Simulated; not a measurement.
Start from `C[CH2][Mg][CH3]` and change one element to get `C[CH2][Zn][CH3]`.

PBE0-D4/def2-TZVP geometries, multiplicity 1. Each molecule was computed in one conformer, which needn't be the lowest.

Scalar relativity is left out up to krypton.

```json
{"property": "HOMO–LUMO gap (B3LYP/def2-TZVPP) / eV", "`C[CH2][Mg][CH3]`": "5.16"}
{"property": "LUMO energy (ωB97M-V/def2-TZVPP) / eV", "`C[CH2][Mg][CH3]`": "0.48"}
{"property": "HOMO–LUMO gap (ωB97M-V/def2-TZVPP) / eV", "`C[CH2][Mg][CH3]`": "8.78"}
{"property": "LUMO energy (PBE0/def2-TZVPP) / eV", "`C[CH2][Mg][CH3]`": "-0.51"}
{"property": "size of the dipole moment (ωB97M-V/def2-TZVPP) / D", "`C[CH2][Mg][CH3]`": "0.22"}
{"property": "size of the dipole moment (PBE/def2-TZVPP) / D", "`C[CH2][Mg][CH3]`": "0.19"}
```

(1) What does the change do to each property? (Best estimate.)

Answers

(1) The calculation gave: 
| property | `C[CH2][Zn][CH3]` | shift |
| --- | --- | --- |
| HOMO–LUMO gap (B3LYP/def2-TZVPP) / eV | 6.32 | 1.16 |
| LUMO energy (ωB97M-V/def2-TZVPP) / eV | 1.31 | 0.83 |
| HOMO–LUMO gap (ωB97M-V/def2-TZVPP) / eV | 10.25 | 1.47 |
| LUMO energy (PBE0/def2-TZVPP) / eV | 0.05 | 0.56 |
| size of the dipole moment (ωB97M-V/def2-TZVPP) / D | 0.13 | -0.09 |
| size of the dipole moment (PBE/def2-TZVPP) / D | 0.11 | -0.08 |

With PBE0 the HOMO falls by 0.65 eV and the LUMO rises by 0.56 eV, so the gap widens by about 1.21 eV. PBE moves the HOMO by -0.68 eV and ωB97M-V by -0.65 eV. Dipoles are sizes alone; their direction can turn.

B3LYP here is the variant with VWN-RPA as its local correlation; programs differ in this.

Positive LUMOs are unbound, so they and the gaps depend on the basis.

Wall times of runs on species here (12 atoms): PBE0-D4/def2-TZVPP single point (2 runs), 2 to 11 s each on 2 to 4 threads; PBE0-D4/def2-TZVP vibrational analysis (2 runs), 86 to 99 s each on 2 to 4 threads, plus one NVIDIA H100 GPU for one of the runs. They ran on AMD EPYC 7R13 or Arm Neoverse V2. The hosts and some GPUs were shared with other jobs. The program was a development build.
